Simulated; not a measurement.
Geometry optimisation, RKS r2SCANh-D4/STO-3G.

Input file:

```yaml
crystal:
  periodic: [false, false, false]
  atoms:
    - { symbol: C, position_ang: [-1.228, -0.9873, -1.0048] }
    - { symbol: C, position_ang: [-0.0289, -0.6499, -0.2349] }
    - { symbol: C, position_ang: [0.4598, -1.5563, 0.5893] }
    - { symbol: O, position_ang: [1.7044, -1.3295, 1.3247] }
    - { symbol: C, position_ang: [0.6344, 0.69, -0.5017] }
    - { symbol: Si, position_ang: [-0.0777, 2.1663, 0.4559] }
    - { symbol: H, position_ang: [-1.632, -1.9466, -0.8104] }
    - { symbol: H, position_ang: [-1.0385, -0.8576, -2.0977] }
    - { symbol: H, position_ang: [-2.0652, -0.2146, -0.7217] }
    - { symbol: H, position_ang: [0.053, -2.5299, 0.8049] }
    - { symbol: H, position_ang: [1.7973, -2.134, 1.8837] }
    - { symbol: H, position_ang: [1.7221, 0.6493, -0.2342] }
    - { symbol: H, position_ang: [0.5388, 0.9409, -1.5743] }
    - { symbol: H, position_ang: [-1.5347, 2.3578, 0.1179] }
    - { symbol: H, position_ang: [0.0167, 1.9479, 1.9332] }
    - { symbol: H, position_ang: [0.6558, 3.4308, 0.1145] }
basis:
  gaussian: { orbitals: STO-3G }
hamiltonian:
  xc: r2scanh
  dispersion: d4
relax:
  f_tol: 0.02
  max_steps: 50
```

Run as:

```bash
$ dft run input.yaml --threads 1 --pin off --max-ram 2048MiB --backend cpu --events-out ev --progress --plain --runs-dir out
```

Question: Where does it end, and by what steps?

Answer: The run converged. Limits of this set-up: minimal basis. After 8 steps the energy has fallen by 0.572 eV; H13 moved furthest, 0.12 Å.

```csv
step,energy less start (eV),largest force component (eV/Å),accepted
0,0.0000,3.600,yes
1,-0.5292,0.921,yes
2,-0.5611,0.448,yes
3,-0.5694,0.172,yes
4,-0.5710,0.062,yes
5,-0.5711,0.107,yes
6,-0.5715,0.031,yes
7,-0.5708,0.173,no
8,-0.5717,0.015,yes
```

```xyz
16
Properties=species:S:1:pos:R:3
C -1.292 -0.925 -1.005
C -0.001 -0.632 -0.251
C 0.508 -1.527 0.617
O 1.694 -1.248 1.335
C 0.684 0.707 -0.498
Si -0.100 2.128 0.461
H -1.687 -1.912 -0.739
H -1.123 -0.902 -2.092
H -2.062 -0.172 -0.781
H 0.017 -2.494 0.802
H 1.862 -2.118 1.836
H 1.738 0.619 -0.205
H 0.657 0.938 -1.572
H -1.485 2.280 0.089
H -0.025 1.873 1.877
H 0.591 3.361 0.170
```

Whether the end is a true minimum wasn't checked by a vibrational analysis.

Time of the run: 39 s on 1 thread of Intel(R) Xeon(R) Platinum 8488C (Sapphire Rapids) (shared host), peak memory 0.17 GiB.
